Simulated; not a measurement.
The numbers below are computed, except where a source is named.
Species: U IV. Configuration: [Rn] 5f3 (the NIST ground configuration).

Level of theory: scalar-relativistic Kohn-Sham, r2SCAN, spin-polarised, spherical densities, finite nucleus; open shells are filled with parallel spins first (spin-orbit coupling, left out, can overturn this in heavy ions); meta-GGA in the generalised Kohn-Sham scheme; Fermi nuclear charge, rms radius 5.8571 fm (a radial shooting solver on a logarithmic mesh with Libxc functionals).

Energy parts (hartree):
total: -27963.4206
kinetic: 32842.5419
electron-nucleus: -70669.9760
Hartree: 10335.5736
exchange-correlation: -471.5601

Orbitals (lengths in bohr, moments of r in powers of bohr; <r^-3> diverges for s and p1/2; r(90%) holds 90 % of the orbital's charge):
1s down: occ. 1; eigenvalue (hartree) -4265.619; r(90%) 0.0253
1s up: occ. 1; eigenvalue (hartree) -4265.619; r(90%) 0.0253
2s down: occ. 1; eigenvalue (hartree) -799.6254; r(90%) 0.0896
2s up: occ. 1; eigenvalue (hartree) -799.6251; r(90%) 0.0896
2p down: occ. 3; eigenvalue (hartree) -664.8124; r(90%) 0.0874; <r^-3> 47520
2p up: occ. 3; eigenvalue (hartree) -664.8122; r(90%) 0.0874; <r^-3> 47520
3s up: occ. 1; eigenvalue (hartree) -203.0689; r(90%) 0.217
3s down: occ. 1; eigenvalue (hartree) -203.0549; r(90%) 0.217
3p up: occ. 3; eigenvalue (hartree) -165.5022; r(90%) 0.228; <r^-3> 11550
3p down: occ. 3; eigenvalue (hartree) -165.4877; r(90%) 0.228; <r^-3> 11550
3d up: occ. 5; eigenvalue (hartree) -132.7273; r(90%) 0.214; <r^-3> 1280
3d down: occ. 5; eigenvalue (hartree) -132.7164; r(90%) 0.214; <r^-3> 1280
4s up: occ. 1; eigenvalue (hartree) -52.68139; r(90%) 0.457
4s down: occ. 1; eigenvalue (hartree) -52.67444; r(90%) 0.458
4p up: occ. 3; eigenvalue (hartree) -40.36233; r(90%) 0.497; <r^-3> 3035
4p down: occ. 3; eigenvalue (hartree) -40.35762; r(90%) 0.497; <r^-3> 3034
4d up: occ. 5; eigenvalue (hartree) -27.86765; r(90%) 0.529; <r^-3> 306.9
4d down: occ. 5; eigenvalue (hartree) -27.86201; r(90%) 0.529; <r^-3> 306.8
4f up: occ. 7; eigenvalue (hartree) -14.64818; r(90%) 0.550; <r^-3> 68.34
4f down: occ. 7; eigenvalue (hartree) -14.63634; r(90%) 0.549; <r^-3> 68.33
5s up: occ. 1; eigenvalue (hartree) -12.39769; r(90%) 0.945
5s down: occ. 1; eigenvalue (hartree) -12.35590; r(90%) 0.943
5p up: occ. 3; eigenvalue (hartree) -8.61118; r(90%) 1.07; <r^-3> 705.0
5p down: occ. 3; eigenvalue (hartree) -8.55076; r(90%) 1.07; <r^-3> 711.2
5d up: occ. 5; eigenvalue (hartree) -4.56711; r(90%) 1.29; <r^-3> 58.30
5d down: occ. 5; eigenvalue (hartree) -4.48738; r(90%) 1.29; <r^-3> 58.96
6s up: occ. 1; eigenvalue (hartree) -2.65592; r(90%) 2.08
6s down: occ. 1; eigenvalue (hartree) -2.58023; r(90%) 2.11
6p up: occ. 3; eigenvalue (hartree) -1.71854; r(90%) 2.53; <r^-3> 120.7
6p down: occ. 3; eigenvalue (hartree) -1.66245; r(90%) 2.56; <r^-3> 115.9
5f up: occ. 3; eigenvalue (hartree) -0.96276; r(90%) 2.23; <r^-3> 5.794
5f down: occ. 0; eigenvalue (hartree) -0.87537; r(90%) 2.27; <r^-3> 5.738
6d up: occ. 0; eigenvalue (hartree) -0.81221; r(90%) 3.67; <r^-3> 6.542
7s up: occ. 0; eigenvalue (hartree) -0.77246; r(90%) 4.63
6d down: occ. 0; eigenvalue (hartree) -0.76294; r(90%) 3.70; <r^-3> 6.507
7s down: occ. 0; eigenvalue (hartree) -0.72148; r(90%) 4.76

The highest occupied level is 5f up at -26.198 eV. For comparison, the ionisation energy in NIST's Atomic Spectra Database is 37 eV (measured). In exact Kohn-Sham theory the highest level is minus the ionisation energy, but local and semilocal functionals leave it too shallow, through self-interaction and a potential that decays too fast; potentials with the right tail come closer. The spin density at the nucleus is -3.11 e/bohr^3 (1s 0.06, 2s -0.34, 3s -9.30, 4s 11.79, 5s -43.17, 6s 37.85). Summed over all electrons, <r^2> = 51.95 bohr^2, which gives a Langevin (diamagnetic) susceptibility term of -41.1 x 10^-6 cm^3/mol. The density falls to 0.001 e/bohr^3 at r = 3.58 bohr.

Run on one thread of a shared host, so times are rough (Arm Neoverse V2): 0.3 s of CPU time, 0.3 s wall, 12 iterations on 2297 mesh points.
